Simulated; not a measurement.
Species: Ag III. Configuration: [Kr] 4d8.75 5p0.25 (fractional occupations, a model configuration). Calculated with a radial shooting solver on a logarithmic mesh with Libxc functionals: scalar-relativistic Kohn-Sham, PBE, spin-unpolarised, spherical densities, point nucleus.

Local quantities along the radius. ELF = 1/(1 + alpha^2) is the electron localisation function; alpha = (tau - tau_W)/tau_unif compares the Pauli kinetic energy density with that of the uniform gas; 4 pi r^2 rho is in e/bohr; -r V(r) is the screened charge that the Kohn-Sham potential presents (atomic units); r v_xc is r times the local exchange-correlation potential (hartree bohr). tau is taken from the large components.

r (bohr),ELF,alpha,4 pi r^2 rho,-r V(r),r v_xc
0.001429,0.999,0.02255,2.342,46.72,-0.1068
0.001906,0.999,0.02306,3.846,46.60,-0.1230
0.002563,0.999,0.02439,6.303,46.45,-0.1459
0.003418,0.999,0.02677,9.988,46.25,-0.1751
0.004559,0.999,0.03077,15.41,45.99,-0.2118
0.00608,0.999,0.03749,22.94,45.63,-0.2563
0.008175,0.998,0.04956,32.86,45.16,-0.3098
0.0109,0.995,0.07150,43.76,44.55,-0.3672
0.01454,0.987,0.1160,53.73,43.77,-0.4253
0.0194,0.955,0.2164,59.61,42.77,-0.4768
0.02587,0.825,0.4604,59.10,41.52,-0.5138
0.03478,0.497,1.007,53.89,39.93,-0.5351
0.04639,0.313,1.481,51.98,38.02,-0.5564
0.06187,0.454,1.097,60.29,35.80,-0.6610
0.08252,0.709,0.6402,73.36,33.21,-0.8110
0.1109,0.738,0.5951,73.68,30.11,-0.8926
0.148,0.454,1.097,58.25,26.74,-0.8752
0.1974,0.323,1.448,51.11,23.11,-0.8938
0.2632,0.642,0.7475,59.87,19.48,-1.117
0.3511,0.770,0.5462,54.46,15.90,-1.204
0.472,0.448,1.109,28.84,12.53,-1.033
0.6296,0.205,1.970,16.73,9.577,-0.8900
0.8397,0.686,0.6772,18.71,7.189,-1.158
1.12,0.740,0.5932,15.19,5.150,-1.198
1.506,0.500,1.001,7.210,3.755,-1.020
2.008,0.191,2.061,2.390,3.009,-0.7736
2.679,0.046,4.555,0.6108,2.638,-0.5735
3.573,0.012,9.265,0.1351,2.460,-0.4452
4.765,0.005,14.04,0.02615,2.334,-0.3314
6.406,0.001,33.37,0.002661,2.192,-0.1919

On this mesh the ELF has minima near r = 0.046, 0.17, 0.63 bohr, which separate the shells, and maxima near 0.095 (0.76), 0.35 (0.77), 0.97 (0.76).

Timing: the calculation behind this took 0.16 s on one thread (processor not recorded).
